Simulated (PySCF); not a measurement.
PySCF job for C2H7FOSi2, SMILES C[Si@H](F)C(=O)[SiH3], PBE/def2-TZVP. Coordinates come from a B3LYP-D3(BJ)/def2-SVP optimisation. The structure was generated by enumeration; whether it is a known compound was not checked. One conformer was computed; it need not be the lowest.

```python
import numpy as np
from pyscf import gto, scf, dft, lo
from pyscf.data import radii
from pyscf.prop.polarizability import rks as pol

mol = gto.M(
    atom='''
    C     2.46853482   -0.15510149   -0.57736845
    Si    1.04656769    0.16336886    0.58312513
    F     0.66520346   -1.19218753    1.42277594
    C    -0.52948086    0.61960312   -0.43955032
    O    -0.43045901    1.55919906   -1.21349456
    Si   -2.18995620   -0.39029381   -0.25931131
    H     2.57488022    0.71125016   -1.25059333
    H     2.27573259   -1.04748792   -1.19355920
    H     3.41736661   -0.29966363   -0.03798005
    H     1.32778033    1.24582190    1.56362653
    H    -2.60114238   -0.37318493    1.17445581
    H    -3.24527493    0.20978315   -1.11992647
    H    -1.91938643   -1.80048418   -0.66493101
    ''',
    basis='def2-TZVP',
    charge=0,
    spin=0,
    max_memory=1600,
    verbose=4,
)
mf = dft.RKS(mol, xc='pbe').density_fit(auxbasis='def2-universal-jkfit')
mf.grids.level = 3
mf.conv_tol = 1e-10
mf.max_cycle = 100
mf.kernel()
mf.analyze()

# [left out here: the lines that compute and print the populations, bond orders and multipoles]
```

Output:

```
PySCF version 2.14.0

[INPUT] verbose = 4
[INPUT] num. atoms = 13
[INPUT] num. electrons = 64
[INPUT] charge = 0
[INPUT] spin (= nelec alpha-beta = 2S) = 0
[INPUT] symmetry False subgroup None
[INPUT] Mole.unit = angstrom
[INPUT] Symbol           X                Y                Z      unit          X                Y                Z       unit  Magmom
[INPUT]  1 C      2.468534820000  -0.155101490000  -0.577368450000 AA    4.664854738753  -0.293099337612  -1.091068243465 Bohr   0.0
[INPUT]  2 Si     1.046567690000   0.163368860000   0.583125130000 AA    1.977726304919   0.308722402682   1.101946792051 Bohr   0.0
[INPUT]  3 F      0.665203460000  -1.192187530000   1.422775940000 AA    1.257052356513  -2.252907920822   2.688656863221 Bohr   0.0
[INPUT]  4 C     -0.529480860000   0.619603120000  -0.439550320000 AA   -1.000573813599   1.170880202726  -0.830629722765 Bohr   0.0
[INPUT]  5 O     -0.430459010000   1.559199060000  -1.213494560000 AA   -0.813449636751   2.946459197079  -2.293172372050 Bohr   0.0
[INPUT]  6 Si    -2.189956200000  -0.390293810000  -0.259311310000 AA   -4.138417442793  -0.737548409013  -0.490027356902 Bohr   0.0
[INPUT]  7 H      2.574880220000   0.711250160000  -1.250593330000 AA    4.865818419360   1.344068008453  -2.363278886908 Bohr   0.0
[INPUT]  8 H      2.275732590000  -1.047487920000  -1.193559200000 AA    4.300511327847  -1.979465287590  -2.255500001455 Bohr   0.0
[INPUT]  9 H      3.417366610000  -0.299663630000  -0.037980050000 AA    6.457886960133  -0.566282190193  -0.071771892697 Bohr   0.0
[INPUT] 10 H      1.327780330000   1.245821900000   1.563626530000 AA    2.509141177285   2.354262190985   2.954825902804 Bohr   0.0
[INPUT] 11 H     -2.601142380000  -0.373184930000   1.174455810000 AA   -4.915446709199  -0.705217311515   2.219399826304 Bohr   0.0
[INPUT] 12 H     -3.245274930000   0.209783150000  -1.119926470000 AA   -6.132680816617   0.396432699049  -2.116354307951 Bohr   0.0
[...]
MO #234 energy= 8.5841044081327    occ= 0
MO #235 energy= 10.8187752677787   occ= 0
MO #236 energy= 11.4827920218453   occ= 0
MO #237 energy= 21.8861096789799   occ= 0
MO #238 energy= 22.3234519355492   occ= 0
MO #239 energy= 43.3396083303074   occ= 0
MO #240 energy= 56.4629928199622   occ= 0
 ** Mulliken pop on meta-lowdin orthogonal AOs  **
 ** Mulliken pop  **
pop of  0 C 1s            1.99985
pop of  0 C 2s            1.08473
pop of  0 C 3s            0.00176
pop of  0 C 4s            0.00281
pop of  0 C 5s            0.00022
pop of  0 C 2px           1.18515
pop of  0 C 2py           1.14571
pop of  0 C 2pz           1.17622
pop of  0 C 3px           0.00198
pop of  0 C 3py           0.00182
pop of  0 C 3pz           0.00141
pop of  0 C 4px           0.00060
pop of  0 C 4py           0.00038
pop of  0 C 4pz           0.00042
pop of  0 C 3dxy          0.00074
pop of  0 C 3dyz          0.00092
pop of  0 C 3dz^2         0.00023
pop of  0 C 3dxz          0.00135
pop of  0 C 3dx2-y2       0.00099
pop of  0 C 4dxy          0.00027
pop of  0 C 4dyz          0.00039
pop of  0 C 4dz^2         0.00025
pop of  0 C 4dxz          0.00016
pop of  0 C 4dx2-y2       0.00032
pop of  0 C 4f-3          0.00004
pop of  0 C 4f-2          0.00029
pop of  0 C 4f-1          0.00004
pop of  0 C 4f+0          0.00004
pop of  0 C 4f+1          0.00005
pop of  0 C 4f+2          0.00181
pop of  0 C 4f+3          0.00008
pop of  1 Si 1s           1.99998
pop of  1 Si 2s           1.99957
pop of  1 Si 3s           1.01495
pop of  1 Si 4s           0.00565
pop of  1 Si 5s           0.00042
pop of  1 Si 2px          1.99980
pop of  1 Si 2py          1.99978
pop of  1 Si 2pz          1.99979
pop of  1 Si 3px          0.71928
pop of  1 Si 3py          0.53653
pop of  1 Si 3pz          0.66341
pop of  1 Si 4px          0.00670
pop of  1 Si 4py          0.01317
pop of  1 Si 4pz          0.01081
pop of  1 Si 5px          0.00138
pop of  1 Si 5py          0.00135
pop of  1 Si 5pz          0.00124
pop of  1 Si 6px          0.00014
pop of  1 Si 6py          0.00013
pop of  1 Si 6pz          0.00013
pop of  1 Si 3dxy         0.00784
pop of  1 Si 3dyz         0.00898
pop of  1 Si 3dz^2        0.00680
pop of  1 Si 3dxz         0.00833
pop of  1 Si 3dx2-y2      0.00886
pop of  1 Si 4dxy         0.00181
pop of  1 Si 4dyz         0.00469
pop of  1 Si 4dz^2        0.00116
pop of  1 Si 4dxz         0.00238
pop of  1 Si 4dx2-y2      0.00285
pop of  1 Si 4f-3         0.00036
pop of  1 Si 4f-2         0.00089
pop of  1 Si 4f-1         0.00047
pop of  1 Si 4f+0         0.00015
pop of  1 Si 4f+1         0.00022
pop of  1 Si 4f+2         0.00141
pop of  1 Si 4f+3         0.00031
pop of  2 F 1s            1.99995
pop of  2 F 2s            1.85115
pop of  2 F 3s            0.00179
pop of  2 F 4s            0.00048
pop of  2 F 5s            0.00005
pop of  2 F 2px           1.91236
pop of  2 F 2py           1.81929
pop of  2 F 2pz           1.88815
pop of  2 F 3px           0.00227
pop of  2 F 3py           0.00129
pop of  2 F 3pz           0.00220
pop of  2 F 4px           0.00017
pop of  2 F 4py           0.00063
pop of  2 F 4pz           0.00029
pop of  2 F 3dxy          0.00144
pop of  2 F 3dyz          0.00257
pop of  2 F 3dz^2         0.00104
pop of  2 F 3dxz          0.00060
pop of  2 F 3dx2-y2       0.00172
pop of  2 F 4dxy          0.00024
pop of  2 F 4dyz          0.00047
pop of  2 F 4dz^2         0.00017
pop of  2 F 4dxz          0.00009
pop of  2 F 4dx2-y2       0.00031
pop of  2 F 4f-3          0.00003
pop of  2 F 4f-2          0.00004
pop of  2 F 4f-1          0.00005
pop of  2 F 4f+0          0.00003
pop of  2 F 4f+1          0.00000
pop of  2 F 4f+2          0.00007
pop of  2 F 4f+3          0.00004
pop of  3 C 1s            1.99986
pop of  3 C 2s            1.13335
pop of  3 C 3s            0.00596
pop of  3 C 4s            0.00202
pop of  3 C 5s            0.00031
pop of  3 C 2px           1.14424
pop of  3 C 2py           0.86415
pop of  3 C 2pz           0.85304
pop of  3 C 3px           0.00183
pop of  3 C 3py           0.00710
pop of  3 C 3pz           0.00530
pop of  3 C 4px           0.00186
pop of  3 C 4py           0.00118
pop of  3 C 4pz           0.00123
pop of  3 C 3dxy          0.00417
pop of  3 C 3dyz          0.00155
pop of  3 C 3dz^2         0.00202
pop of  3 C 3dxz          0.00306
pop of  3 C 3dx2-y2       0.00162
pop of  3 C 4dxy          0.00037
pop of  3 C 4dyz          0.00045
pop of  3 C 4dz^2         0.00039
pop of  3 C 4dxz          0.00033
pop of  3 C 4dx2-y2       0.00056
pop of  3 C 4f-3          0.00046
pop of  3 C 4f-2          0.00038
pop of  3 C 4f-1          0.00059
pop of  3 C 4f+0          0.00030
pop of  3 C 4f+1          0.00015
pop of  3 C 4f+2          0.00086
pop of  3 C 4f+3          0.00011
pop of  4 O 1s            1.99993
pop of  4 O 2s            1.69465
pop of  4 O 3s            0.00809
pop of  4 O 4s            0.00035
pop of  4 O 5s            0.00006
pop of  4 O 2px           1.79654
pop of  4 O 2py           1.40734
pop of  4 O 2pz           1.40317
pop of  4 O 3px           0.00742
pop of  4 O 3py           0.00152
pop of  4 O 3pz           0.00181
pop of  4 O 4px           0.00027
pop of  4 O 4py           0.00012
pop of  4 O 4pz           0.00013
pop of  4 O 3dxy          0.00143
pop of  4 O 3dyz          0.00589
pop of  4 O 3dz^2         0.00200
pop of  4 O 3dxz          0.00104
pop of  4 O 3dx2-y2       0.00267
pop of  4 O 4dxy          0.00006
pop of  4 O 4dyz          0.00042
pop of  4 O 4dz^2         0.00004
pop of  4 O 4dxz          0.00004
pop of  4 O 4dx2-y2       0.00012
pop of  4 O 4f-3          0.00012
pop of  4 O 4f-2          0.00008
pop of  4 O 4f-1          0.00020
pop of  4 O 4f+0          0.00008
pop of  4 O 4f+1          0.00002
pop of  4 O 4f+2          0.00034
pop of  4 O 4f+3          0.00007
pop of  5 Si 1s           1.99998
pop of  5 Si 2s           1.99955
pop of  5 Si 3s           1.12439
pop of  5 Si 4s           0.00398
pop of  5 Si 5s           0.00026
pop of  5 Si 2px          1.99978
pop of  5 Si 2py          1.99978
pop of  5 Si 2pz          1.99978
pop of  5 Si 3px          0.78608
pop of  5 Si 3py          0.82603
pop of  5 Si 3pz          0.85720
pop of  5 Si 4px          0.00689
pop of  5 Si 4py          0.00976
pop of  5 Si 4pz          0.00981
pop of  5 Si 5px          0.00097
pop of  5 Si 5py          0.00049
pop of  5 Si 5pz          0.00038
pop of  5 Si 6px          0.00008
pop of  5 Si 6py          0.00007
pop of  5 Si 6pz          0.00007
pop of  5 Si 3dxy         0.00420
pop of  5 Si 3dyz         0.00273
pop of  5 Si 3dz^2        0.00643
pop of  5 Si 3dxz         0.00368
pop of  5 Si 3dx2-y2      0.00399
pop of  5 Si 4dxy         0.00128
pop of  5 Si 4dyz         0.00072
pop of  5 Si 4dz^2        0.00138
pop of  5 Si 4dxz         0.00182
pop of  5 Si 4dx2-y2      0.00172
pop of  5 Si 4f-3         0.00068
pop of  5 Si 4f-2         0.00025
pop of  5 Si 4f-1         0.00004
pop of  5 Si 4f+0         0.00061
pop of  5 Si 4f+1         0.00046
pop of  5 Si 4f+2         0.00011
pop of  5 Si 4f+3         0.00016
pop of  6 H 1s            0.84093
pop of  6 H 2s            0.00410
pop of  6 H 3s            0.00254
pop of  6 H 2px           0.00012
pop of  6 H 2py           0.00034
pop of  6 H 2pz           0.00028
pop of  7 H 1s            0.85086
pop of  7 H 2s            0.00400
pop of  7 H 3s            0.00246
pop of  7 H 2px           0.00008
pop of  7 H 2py           0.00035
pop of  7 H 2pz           0.00022
pop of  8 H 1s            0.84959
pop of  8 H 2s            0.00404
pop of  8 H 3s            0.00247
pop of  8 H 2px           0.00046
pop of  8 H 2py           0.00003
pop of  8 H 2pz           0.00018
pop of  9 H 1s            1.08574
pop of  9 H 2s            0.00413
pop of  9 H 3s            0.00087
pop of  9 H 2px           0.00022
pop of  9 H 2py           0.00195
pop of  9 H 2pz           0.00199
pop of  10 H 1s           1.05217
pop of  10 H 2s           0.00358
pop of  10 H 3s           0.00049
pop of  10 H 2px          0.00027
pop of  10 H 2py          0.00004
pop of  10 H 2pz          0.00301
pop of  11 H 1s           1.05283
pop of  11 H 2s           0.00425
pop of  11 H 3s           0.00042
pop of  11 H 2px          0.00162
pop of  11 H 2py          0.00060
pop of  11 H 2pz          0.00114
pop of  12 H 1s           1.05229
pop of  12 H 2s           0.00352
pop of  12 H 3s           0.00048
pop of  12 H 2px          0.00014
pop of  12 H 2py          0.00291
pop of  12 H 2pz          0.00025
 [note: PySCF takes these on meta-Lowdin orbitals]
 ** Mulliken atomic charges  **
charge of    0C =     -0.61103
charge of    1Si =      0.96831
charge of    2F =     -0.48896
charge of    3C =     -0.03880
charge of    4O =     -0.33602
charge of    5Si =      0.34444
charge of    6H =      0.15169
charge of    7H =      0.14204
charge of    8H =      0.14325
charge of    9H =     -0.09491
charge of   10H =     -0.05956
charge of   11H =     -0.06087
charge of   12H =     -0.05958
Dipole moment(X, Y, Z, Debye):  1.01768, -0.50990, -0.00270
Mulliken charges [-0.4767  0.4707 -0.3004  0.0505 -0.2198  0.088   0.1531  0.1435  0.1471
 -0.0315 -0.0085 -0.0057 -0.0104] spin [0. 0. 0. 0. 0. 0. 0. 0. 0. 0. 0. 0. 0.]
lowdin charges [-0.4443  0.2002  0.0017 -0.5041  0.1527  0.2604  0.1457  0.1392  0.1378
 -0.0232 -0.0204 -0.0249 -0.0208] spin [0. 0. 0. 0. 0. 0. 0. 0. 0. 0. 0. 0. 0.]
meta_lowdin charges [-0.611   0.9683 -0.489  -0.0388 -0.336   0.3444  0.1517  0.142   0.1432
 -0.0949 -0.0596 -0.0609 -0.0596] spin [0. 0. 0. 0. 0. 0. 0. 0. 0. 0. 0. 0. 0.]
IAO charges [-0.75    1.1303 -0.5233 -0.1184 -0.3413  0.472   0.1804  0.1707  0.1719
 -0.1263 -0.0891 -0.088  -0.089 ] spin [0. 0. 0. 0. 0. 0. 0. 0. 0. 0. 0. 0. 0.]
bond order C1-Si2: Mayer 1.028, Wiberg (Lowdin) 1.236
bond order Si2-F3: Mayer 1.101, Wiberg (Lowdin) 1.668
bond order Si2-C4: Mayer 0.892, Wiberg (Lowdin) 1.014
bond order Si2-O5: Mayer 0.085, Wiberg (Lowdin) 0.216
bond order C4-O5: Mayer 1.955, Wiberg (Lowdin) 2.702
bond order Si2-Si6: Mayer 0.031, Wiberg (Lowdin) 0.130
bond order C4-Si6: Mayer 0.909, Wiberg (Lowdin) 1.110
bond order O5-Si6: Mayer 0.073, Wiberg (Lowdin) 0.206
bond order C1-H7: Mayer 0.931, Wiberg (Lowdin) 0.885
bond order Si2-H7: Mayer 0.027, Wiberg (Lowdin) 0.104
bond order C1-H8: Mayer 0.939, Wiberg (Lowdin) 0.894
bond order C1-H9: Mayer 0.942, Wiberg (Lowdin) 0.895
bond order Si2-H10: Mayer 0.920, Wiberg (Lowdin) 0.890
bond order Si6-H11: Mayer 0.928, Wiberg (Lowdin) 0.944
bond order Si6-H12: Mayer 0.947, Wiberg (Lowdin) 0.954
bond order Si6-H13: Mayer 0.928, Wiberg (Lowdin) 0.943
dipole / D [ 1.0177 -0.5099 -0.0027] traceless quadrupole (Buckingham) / D A [[ 7.9702  1.466  -2.0918]
 [ 1.466  -4.9527  6.965 ]
 [-2.0918  6.965  -3.0176]]
ESP charges [-0.6248  0.6014 -0.2988  0.2782 -0.3757  0.0914  0.1649  0.1772  0.183
 -0.1118 -0.0391 -0.0168 -0.029 ]
Isotropic polarizability 84.3810460174
Polarizability anisotropy 30.5614225832
 [note: both in bohr^3. PySCF takes this anisotropy from the diagonal elements alone, so it depends on the orientation; the off-diagonal elements (xy 6.41, xz 2.09, yz -2.95) make the rotation-invariant anisotropy larger]
```

Self-consistency was reached.

Cost: about 110 core-seconds (a rough figure).
